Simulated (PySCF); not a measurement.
# Correlation energy of Fm⁸⁹⁺ (fermium, charge +89)

[Ne] 3s1, 2S determinant. Computed with PySCF 2.14 in an even-tempered Gaussian basis (16 s from 36 bohr⁻², ratio 2.5; 10 p from 46 bohr⁻², ratio 2.5; 4 d from 170 bohr⁻², ratio 2.7; 4 f from 250 bohr⁻², ratio 2.7), with no relativity, point nucleus. Frozen: 1s2; 9 electrons correlated; the 17 highest virtual orbitals of each spin left out.

```tsv
level	correlation energy (mhartree)
CCSD	-322.16
(T)	-0.03
CCSD(T)	-322.19
```

Diagnostics: T1 = 1.9e-05, D1 = 0.0001, largest double amplitude 0.001.

Q: Is a single reference adequate?

A: Yes, within this model without spin-orbit coupling: T1 lies below 0.03 and no double amplitude reaches 0.07.

At this charge a non-relativistic calculation is a model, useful for the Z dependence of the correlation energy.
